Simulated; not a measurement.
The numbers below are computed, except where a source is named.
All-electron atom: No XCIII in [Ne]. Level of theory: scalar-relativistic Kohn-Sham, r2SCAN, spin-polarised, spherical densities, finite nucleus; meta-GGA in the generalised Kohn-Sham scheme; Fermi nuclear charge, rms radius 5.9 fm (estimated from 0.836 A^(1/3) + 0.57 fm) (a radial shooting solver on a logarithmic mesh with Libxc functionals).

Normalised radial functions P(r) = r R(r), r in bohr:

```
   r/bohr * 1s (the largest magnitude, 8.09, reaches the edge; | marks zero)
0.0006788 |                     *
0.0008358 |                        *
 0.001029 |                           *
 0.001277 |                              *
 0.001572 |                                  *
 0.001936 |                                      *
 0.002403 |                                          *
 0.002958 |                                             *
 0.003672 |                                                 *
 0.004521 |                                                    *
 0.005566 |                                                      *
 0.006908 |                                                      *
 0.008505 |                                                     *
  0.01056 |                                                  *
    0.013 |                                            *
    0.016 |                                      *
  0.01986 |                             *
  0.02445 |                     *
   0.0301 |             *
  0.03736 |       *
    0.046 |   *
  0.05709 |*
  0.07029 *
  0.08654 *
   0.1074 *
   0.1322 *
   0.1628 *
   0.2021 *
   0.2488 *
   0.3088 *
   0.3802 *
```

1s: eigenvalue -160434 eV, 0 radial nodes, <r> = 0.0116 bohr, 90 % of the charge inside 0.0218 bohr.

The run behind this took 0.1 s of wall time on one thread (processor not recorded).
